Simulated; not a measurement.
Values are calculated unless marked as measured or tabulated.
Fr II, configuration [Rn]. Level of theory: scalar-relativistic Kohn-Sham, PBEsol, spin-unpolarised, spherical densities, finite nucleus; Fermi nuclear charge, rms radius 5.6951 fm (a radial shooting solver on a logarithmic mesh with Libxc functionals).

Radial electron density D(r) = 4 pi r^2 rho(r):

```
   r/bohr * D(r) (the largest magnitude, 163, reaches the edge; | marks zero)
 0.001521 |         *
 0.002095 |             *
 0.002885 |                    *
 0.004005 |                           *
 0.005515 |                                  *
 0.007595 |                                       *
  0.01054 |                                        *
  0.01452 |                                      *
  0.01999 |                                    *
  0.02754 |                                          *
  0.03822 |                                                     *
  0.05264 |                                                      *
  0.07249 |                                             *
   0.1006 |                                                *
   0.1386 |                                                    *
   0.1908 |                                   *
   0.2628 |                                 *
   0.3648 |                                  *
   0.5024 |                 *
   0.6919 |          *
   0.9605 |       *
    1.323 |   *
    1.822 | *
    2.509 |*
    3.482 *
    4.796 *
    6.604 *
```

D(r) has 4 maxima, at r = 0.00958, 0.0459, 0.127, 0.321 bohr, and minima at 0.0189, 0.0811, 0.228 bohr, inside which lie 1.86, 10.91, 30.04 electrons.

Cost: the run behind this took 0.16 s of wall time on one thread (processor not recorded).
